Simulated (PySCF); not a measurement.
Species: C2H8O2Si.
Numbering: `[CH3:1][O:2][CH2:3][O:4][SiH3:5]` (hydrogens: H6, H7, H8 on C1; H9, H10 on C3; H11, H12, H13 on Si5)

Torsions of this conformer, `[CH3:1][O:2][CH2:3][O:4][SiH3:5]`: C1–O2–C3–O4 -71°, O2–C3–O4–Si5 -52°.

The closed-shell ground state was solved at several levels (PySCF, density fitting, gas phase, non-relativistic). Geometry: PBE0-D3(BJ)/def2-SVP, one conformer, isolated molecule.

```tsv
level	basis functions	HOMO (eV)	LUMO (eV)	gap (eV)	dipole (D)
KT3/pcSseg-2	299	-6.72	-0.63	6.09	0.73
LC-wPBE/pcSseg-2	299	-10.94	2.23	13.17	0.77
B97-D/pcSseg-2	299	-6.60	-0.43	6.17	0.77
PBE0/IGLO-III	264	-8.12	0.46	8.58	0.77
PBE0/aug-cc-pVDZ	191	-8.10	-0.07	8.03	0.73
PBE/pcSseg-2	299	-6.56	-0.61	5.95	0.76
mPW1PW91/pcSseg-2	299	-8.18	0.22	8.40	0.75
```

(1) Estimate the row for LDA/pcSseg-2, a basis of 299 functions; the other rows only guide the guess.

(2) Over all these levels, which gives the widest orbital gap and which the narrowest?

(3) How far do the dipole and the HOMO energy spread over the levels?

Answers

(1) HOMO -6.70 eV, LUMO -0.85 eV, gap 5.85 eV, dipole 0.76 D.

(2) LC-wPBE/pcSseg-2 (range-separated hybrid) has the widest, 13.17 eV, and LDA/pcSseg-2 (LDA) the narrowest, 5.85 eV. The two share the basis. From the narrowest to the widest the HOMO moves by -4.24 eV and the LUMO by +3.08 eV.

(3) The dipole runs from 0.73 to 0.77 D (mean 0.76 D) and the HOMO from -10.94 to -6.56 eV.

Timing: 8 timed runs behind this (inputs of 13 atoms) took 19 to 66 s of wall time each (median 41 s), on one thread of Arm Neoverse V1 or Arm Neoverse V2. For example: PBE0/aug-cc-pVDZ NMR shielding, 19 s; mPW1PW91/pcSseg-2 NMR shielding, 37 s; KT3/pcSseg-2 NMR shielding, 47 s; LC-wPBE/pcSseg-2 NMR shielding, 66 s. The times give a sense of scale, and aren't a controlled comparison. The hosts were shared, so the times are rough.
